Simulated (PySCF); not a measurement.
Method: PySCF with PBE-D3(BJ)/def2-TZVP // PBE0-D4/def2-SVP. Gas-phase values, no solvent. Excitations are Tamm–Dancoff values on a coarser integration grid. The basis has no diffuse functions, so Rydberg states are missing or too high.

Reference species: [In(F)3(NH3)] (neutral, multiplicity 1).

```yaml
dipole_moment: 6.03 D
S1–T1 gap (TDA): 0.39 eV
HOMO: -8.06 eV
T1 excitation (TDA): 5.08 eV
```

Changed species: [In(F)3(CH3CN)] (adduct with CH3CN; the reference has adduct with NH3).

Predict the effect on the dipole moment, S1–T1 gap (TDA), HOMO and T1 excitation (TDA).

the dipole moment goes up by 3.31 D, to 9.34 D; the S1–T1 gap (TDA) stays essentially unchanged; the HOMO increases by 0.23 eV, to -7.83 eV; the T1 excitation (TDA) rises by 0.04 eV, to 5.12 eV.
